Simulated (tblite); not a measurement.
C4H8AsN (charge +1 and doublet state).
Numbering: `[CH3:1][AsH+:2][CH2:3][CH2:4][C:5]#[N:6]` (hydrogens: H7, H8, H9 on C1; H10 on As2; H11, H12 on C3; H13, H14 on C4)
Bond orders are those of one Lewis drawing.

Computed with GFN2-xTB (tblite), gas phase: L-BFGS steps from a force-field or distance-geometry start until the largest atomic force falls under 0.01 eV/Å.

Step 67: E = -473.0236 eV
```
atom  x, y, z in Å  |  force x, y, z in eV/Å
C1      1.9773    0.4724    0.1749    0.006  -0.014  -0.027
As2     1.0689   -1.0190   -0.7080    0.024  -0.008   0.051
C3     -0.8496   -0.5323   -1.0452    0.033  -0.009  -0.036
C4     -1.5192   -0.1842    0.2795   -0.027  -0.028  -0.006
C5     -1.1387    1.1146    0.7722    0.002  -0.024   0.003
N6     -0.8153    2.1393    1.1581    0.038   0.032  -0.009
H7      3.0426    0.2590    0.2849   -0.022   0.008   0.009
H8      1.5411    0.6160    1.1683    0.007  -0.001  -0.007
H9      1.8585    1.3807   -0.4166    0.022   0.007  -0.009
H10     0.9494   -2.0327    0.3926    0.007   0.045  -0.023
H11    -0.8638    0.2950   -1.7570   -0.004   0.064   0.027
H12    -1.3398   -1.3883   -1.5123   -0.005  -0.049   0.000
H13    -1.3066   -0.9266    1.0605   -0.013  -0.055   0.036
H14    -2.6056   -0.1942    0.1261   -0.069   0.032  -0.009
```

Step 68: E = -473.0245 eV
```
atom  x, y, z in Å  |  force x, y, z in eV/Å
C1      1.9799    0.4747    0.1699    0.024   0.000  -0.010
As2     1.0686   -1.0181   -0.7045    0.004  -0.023   0.044
C3     -0.8489   -0.5323   -1.0438    0.041   0.000  -0.049
C4     -1.5225   -0.1865    0.2800   -0.014  -0.037  -0.020
C5     -1.1379    1.1093    0.7784   -0.019  -0.021  -0.008
N6     -0.8142    2.1325    1.1678    0.042   0.025  -0.008
H7      3.0435    0.2555    0.2877   -0.030   0.010   0.015
H8      1.5374    0.6291    1.1590    0.014  -0.004  -0.003
H9      1.8716    1.3807   -0.4272    0.015  -0.003  -0.019
H10     0.9378   -2.0268    0.3994    0.027   0.047  -0.017
H11    -0.8615    0.2956   -1.7542   -0.008   0.080   0.021
H12    -1.3347   -1.3875   -1.5167   -0.022  -0.050   0.015
H13    -1.3111   -0.9313    1.0587   -0.021  -0.063   0.043
H14    -2.6088   -0.1952    0.1236   -0.051   0.037  -0.003
```

Step 69: E = -473.0257 eV
```
atom  x, y, z in Å  |  force x, y, z in eV/Å
C1      1.9854    0.4777    0.1612    0.025   0.027   0.017
As2     1.0687   -1.0181   -0.6984   -0.016  -0.030   0.016
C3     -0.8460   -0.5314   -1.0417    0.023   0.013  -0.044
C4     -1.5286   -0.1902    0.2805    0.007  -0.037  -0.023
C5     -1.1396    1.1016    0.7884   -0.032   0.003  -0.014
N6     -0.8141    2.1221    1.1847    0.030  -0.030  -0.026
H7      3.0456    0.2506    0.2927   -0.029   0.011   0.021
H8      1.5318    0.6491    1.1430    0.027  -0.004  -0.006
H9      1.8918    1.3784   -0.4470    0.011  -0.022  -0.021
H10     0.9229   -2.0184    0.4093    0.049   0.038   0.007
H11    -0.8565    0.2994   -1.7488   -0.013   0.082   0.016
H12    -1.3267   -1.3860   -1.5218   -0.037  -0.036   0.028
H13    -1.3204   -0.9381    1.0579   -0.034  -0.059   0.028
H14    -2.6151   -0.1970    0.1179   -0.009   0.043   0.005
```

Step 70: E = -473.0267 eV
```
atom  x, y, z in Å  |  force x, y, z in eV/Å
C1      1.9902    0.4796    0.1543    0.019   0.030   0.029
As2     1.0691   -1.0184   -0.6941   -0.022  -0.031  -0.008
C3     -0.8428   -0.5302   -1.0405   -0.015   0.021  -0.020
C4     -1.5337   -0.1935    0.2808    0.018  -0.031  -0.015
C5     -1.1426    1.0961    0.7953   -0.034   0.000  -0.022
N6     -0.8131    2.1139    1.1960    0.019  -0.059  -0.037
H7      3.0474    0.2479    0.2973   -0.020   0.009   0.021
H8      1.5273    0.6614    1.1297    0.030   0.007   0.007
H9      1.9061    1.3756   -0.4622    0.010  -0.022  -0.026
H10     0.9140   -2.0111    0.4172    0.060   0.025   0.026
H11    -0.8528    0.3049   -1.7429   -0.014   0.063   0.011
H12    -1.3205   -1.3850   -1.5247   -0.040  -0.010   0.028
H13    -1.3287   -0.9434    1.0585   -0.044  -0.044  -0.002
H14    -2.6206   -0.1982    0.1133    0.033   0.042   0.008
```

Question: Estimate the geometry and energy of step 71. (The exact step hangs on the optimiser's Hessian estimate; all steps are aligned on step 70, rigid shifts and turns removed.)

Answer: E = -473.0277 eV, largest force 0.143 eV/Å
```
atom  x, y, z in Å  |  force x, y, z in eV/Å
C1      1.9962    0.4816    0.1443   -0.006   0.042   0.040
As2     1.0689   -1.0219   -0.6875   -0.013  -0.018  -0.027
C3     -0.8383   -0.5272   -1.0397   -0.057   0.023   0.008
C4     -1.5380   -0.1980    0.2807    0.023  -0.016   0.003
C5     -1.1490    1.0894    0.8049   -0.003   0.032  -0.003
N6     -0.8177    2.1033    1.2151   -0.009  -0.125  -0.069
H7      3.0489    0.2420    0.3053   -0.019   0.017   0.019
H8      1.5195    0.6818    1.1106    0.047   0.014  -0.013
H9      1.9263    1.3686   -0.4885    0.016  -0.048  -0.004
H10     0.9048   -2.0025    0.4311    0.065   0.014   0.043
H11    -0.8448    0.3149   -1.7348   -0.015   0.031   0.010
H12    -1.3153   -1.3803   -1.5294   -0.037   0.023   0.022
H13    -1.3373   -0.9515    1.0578   -0.049  -0.024  -0.034
H14    -2.6249   -0.2005    0.1082    0.059   0.035   0.004
```

The energy changes by -0.0010 eV. The first-order estimate −F·Δx gives -0.0014 eV and the mean of the old and new forces, exact on a quadratic surface, -0.0010 eV. The step makes an angle of 83° with the force vector and moves no atom by more than 0.034 Å.

What follows is the cost of the whole relaxation. On an Arm Neoverse V2 with one thread, shared host, this took 0.68 s.
